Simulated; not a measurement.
All-electron atom: Ru III in [Kr] 4d4 4f2 (not the ground configuration). Calculated with a radial shooting solver on a logarithmic mesh with Libxc functionals: scalar-relativistic Kohn-Sham, SOGGA, spin-polarised, spherical densities, finite nucleus; open shells are filled with parallel spins first (spin-orbit coupling, left out, can overturn this in heavy ions); Fermi nuclear charge, rms radius 4.4809 fm.

Normalised radial functions P(r) = r R(r), r in bohr:

```
   r/bohr * 3d down, o 4p up, + 4d up (the largest magnitude, 1.62, reaches the edge; | marks zero, & curves that meet)
 0.002408                             &
 0.003769                             &
 0.005899                             &
 0.009233                             &o
  0.01445                             &o
  0.02262                             & o
   0.0354                             +*  o
  0.05541                             |+ *  o
  0.08672                             | +   o*
   0.1357                             | o  +         *
   0.2125                       o     |      +                *
   0.3325                    o        |     +                    *
   0.5205                           + | o                *
   0.8146                 +           |      *         o
    1.275              +              |*             o
    1.996                    +        *    o
    3.124                           + *o
    4.889                             &
    7.652                             &
    11.98                             &
```

3d down: eigenvalue -309.69 eV, 0 radial nodes, <r> = 0.384 bohr, 90 % of the charge inside 0.610 bohr. 4p up: eigenvalue -82.301 eV, 2 radial nodes at r = 0.151, 0.488 bohr, <r> = 1.10 bohr, 90 % of the charge inside 1.61 bohr. 4d up: eigenvalue -38.133 eV, 1 radial node at r = 0.481 bohr, <r> = 1.39 bohr, 90 % of the charge inside 2.12 bohr.

The run behind this took 0.26 s of wall time on one thread (processor not recorded).
